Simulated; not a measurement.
System: C4H6, charge 0, singlet. C4H6 (SMILES C#CCC).
B3LYP-D3(BJ)/def2-TZVP minimum from the program:
```xyz
10

C      1.9624     0.1122     0.1289
C      0.8074    -0.2139     0.1311
C     -0.6033    -0.5802     0.1241
C     -1.5185     0.5765    -0.2988
H      2.9860     0.3951     0.1288
H     -0.8849    -0.9290     1.1220
H     -0.7464    -1.4305    -0.5491
H     -2.5615     0.2569    -0.2893
H     -1.2707     0.9171    -1.3043
H     -1.4102     1.4226     0.3801
```
Charge 0, spin multiplicity 1.

Wanted: enthalpy of formation at 298 K (by atomisation, with harmonic B3LYP-D3(BJ) thermal terms and the atoms' measured values of the G2/97 table; no spin-orbit terms), in kcal/mol. UHF or UKS for unpaired electrons; spin-orbit terms are left out. CBS(X,Y): correlation extrapolated as X^-3, Hartree-Fock from the larger set. A bracket is a step between two methods taken in the basis named. The functionals are non-relativistic, so their misses hold any scalar relativity. Double hybrids freeze cores in their MP2 part. 'core' is core correlation in cc-pwCVTZ, 'X2C' scalar relativity in cc-pVTZ-DK, both at CCSD(T). For partners of very few electrons the exact lower level stands in for a higher one.

Measured: 39.5 kcal/mol, 165.4 kJ/mol (Active Thermochemical Tables 1.112 (ions: stationary electron), as tabulated in the package chemicals); atomic spin-orbit terms, which the calculations lack, would raise the computed values.

Task: What does PBE/def2-TZVPD give here, and how do the other levels compare?

Result: PBE gives 21.5 kcal/mol, 18.0 kcal/mol below it. Errors of the others: r2SCAN/def2-TZVPD 2.4; PBE0/def2-TZVPD -2.3; wB97M-V/def2-TZVPD 1.3; B2PLYP/def2-TZVPD 11.3; CCSD(T)/CBS(cc-pVTZ,cc-pVQZ) + core + X2C -0.2; CCSD(T)/CBS(cc-pVTZ,cc-pVQZ) + [CCSDT(Q) - CCSD(T)]/cc-pVDZ + core + X2C -0.8 kcal/mol. Nearer than PBE: r2SCAN/def2-TZVPD, PBE0/def2-TZVPD, wB97M-V/def2-TZVPD, B2PLYP/def2-TZVPD, CCSD(T)/CBS(cc-pVTZ,cc-pVQZ) + core + X2C, CCSD(T)/CBS(cc-pVTZ,cc-pVQZ) + [CCSDT(Q) - CCSD(T)]/cc-pVDZ + core + X2C.
